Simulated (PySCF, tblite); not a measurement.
Isomers of C6H11S (doublet state). Level: GFN2-xTB in tblite, geometry and Hessian alike; calculated harmonic values, unscaled, isolated species. The method is semi-empirical: single wavenumbers can be off by several per cent or more. Modes of hydrogen on sulfur can be 10 to 20 % off. One conformer each. Open shells enter through the occupations alone, without spin polarisation, and single modes of such species can be off by tens of per cent.

Electronic energies: B3LYP/pcH-1 single points on the GFN2-xTB geometries (PySCF, gas phase).

```
            SMILES  electronic energy, lowest = 0 (kcal/mol)
     C=C(C)C[CH]SC                                       0.0
    [CH2]SCCC(=C)C                                       1.4
 [H]/[C]=C(\C)CCSC                                      19.1
C=C[C@H](C)[C](C)S                                       0.3
```

Q: How do GFN2-xTB zero-point energies change the relative energies?

A: 
```csv
SMILES,ZPE (kcal/mol),of it from modes above 1550 cm⁻¹,electronic (kcal/mol),"with ZPE, lowest = 0 (kcal/mol)",lowest mode (cm⁻¹),rings
C=C(C)C[CH]SC,93.6,50.2,0.0,0.7,47,0
C=C[C@H](C)[C](C)S,92.6,49.0,0.3,0.0,27,0
[CH2]SCCC(=C)C,93.6,50.4,1.4,2.1,16,0
[H]/[C]=C(\C)CCSC,93.4,50.2,19.1,19.7,30,0
```

The zero-point energies span 1.0 kcal/mol, from `C=C[C@H](C)[C](C)S` to `[CH2]SCCC(=C)C`. With it `C=C[C@H](C)[C](C)S` becomes the lowest.

Q: And how do the electronic energies of GFN2-xTB itself compare?

A: `C=C(C)C[CH]SC` 1.7; `C=C[C@H](C)[C](C)S` 0.0; `[CH2]SCCC(=C)C` 5.0; `[H]/[C]=C(\C)CCSC` 23.9 kcal/mol, lowest = 0. Against the energies above, taken from the same isomer `C=C(C)C[CH]SC`, the largest difference is 3.1 kcal/mol.

Q: What do entropy and thermal enthalpy add at 298.15 K and 1 bar (rigid rotor, harmonic oscillator, one conformer each)?

A: 
```tsv
SMILES	point group	symmetry number	S (cal/(mol K))	H − H(0) (kcal/mol)	ZPE + H − H(0) − TS (kcal/mol)
C=C(C)C[CH]SC	C1	1	100.2	6.83	70.6
C=C[C@H](C)[C](C)S	C1	1	99.6	6.83	69.7
[H]/[C]=C(\C)CCSC	C1	1	101.3	6.90	70.1
```

S holds R ln(2S + 1) for the spin.

Not tabulated: `[CH2]SCCC(=C)C` (lowest mode only 16 cm⁻¹).

Wall-clock times with 18 atoms in the input: PySCF (4 runs), 75 s to 3.3 min each. They ran on one thread of Arm Neoverse V2 or Intel Xeon at 2.5 GHz. The hosts were shared with other jobs, which can slow a run.
